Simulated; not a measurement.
Reactions of CH$_{7}$ClO$_{2}$Si$_{2}$, SMILES `CO[SiH](Cl)O[SiH3]`.

Isolated molecules relaxed with PBE0-D4/def2-TZVP; ΔE leaves out vibrations. CBS: MP2 limit from def2 TZ/QZ plus the TZ coupled-cluster correction, frozen cores. This one scheme is used for every species. DFT in def2-TZVPP. def2 core potentials past Kr. For Br, I, Mg outer-core shells are correlated without core-valence functions, which leaves a few kJ/mol of doubt a bond. Scalar relativity is left out up to krypton. Each species was taken in one conformer, which may not be the lowest.

```csv
reaction,PBE0-D4 (eV),CCSD(T)/CBS(def2) (eV)
`CO[SiH](Cl)O[SiH3]` + `FC1=N[SiH2]1` → `CO[SiH2]O[SiH3]` + `FC1=N[SiH]1Cl`,0.18,0.19
`CO[SiH](Cl)O[SiH3]` + `CCB(O)S` → `CCB(S)O[SiH3]` + `CO[SiH](O)Cl`,0.18,0.19
`CO[SiH](Cl)O[SiH3]` + `FC1NCO1` → `FC1OCN1[SiH3]` + `CO[SiH](O)Cl`,0.53,0.58
`CO[SiH](Cl)O[SiH3]` + H₂S → `CO[SiH](S)Cl` + silanol,0.66,0.77
`CO[SiH](Cl)O[SiH3]` + `N=C(O)F` → `N=C(F)O[SiH3]` + `CO[SiH](O)Cl`,0.42,0.40
`CO[SiH](Cl)O[SiH3]` + `C[N](C)[Zn][Br]` → `CO[SiH](Br)O[SiH3]` + `C[N](C)[Zn][Cl]`,0.22,0.22
`CO[SiH](Cl)O[SiH3]` + `FC[SiH2]I` → `CO[SiH](Cl)I` + `FC[SiH2]O[SiH3]`,0.28,0.27
`CO[SiH](Cl)O[SiH3]` + `[OH][Mg][Cl]` → `[SiH3][O][Mg][Cl]` + `CO[SiH](O)Cl`,-0.17,-0.18
`CO[SiH](Cl)O[SiH3]` + CH₃NH₂ → `CN[SiH](Cl)OC` + silanol,0.59,0.64
`CO[SiH](Cl)O[SiH3]` + H₂ → `CO[SiH2]Cl` + silanol,1.12,1.21
```

Largest T1 diagnostic: 0.016, for `FC1=N[SiH2]1`.

Wall-clock times of runs on species here (2 to 15 atoms): PBE0-D4/def2-TZVPP single point (26 runs), 0.05 to 11 s each on 2 to 8 threads, plus one NVIDIA H100 GPU for 5 of the runs; PBE0-D4/def2-TZVP vibrational analysis (18 runs), 0.15 s to 6.3 min each on 2 to 8 threads, plus one NVIDIA H100 GPU for 2 of the runs. They ran on various AMD EPYC, Arm Neoverse and Intel Xeon processors (where recorded). Some hosts and some GPUs were shared, and the program was a development build.
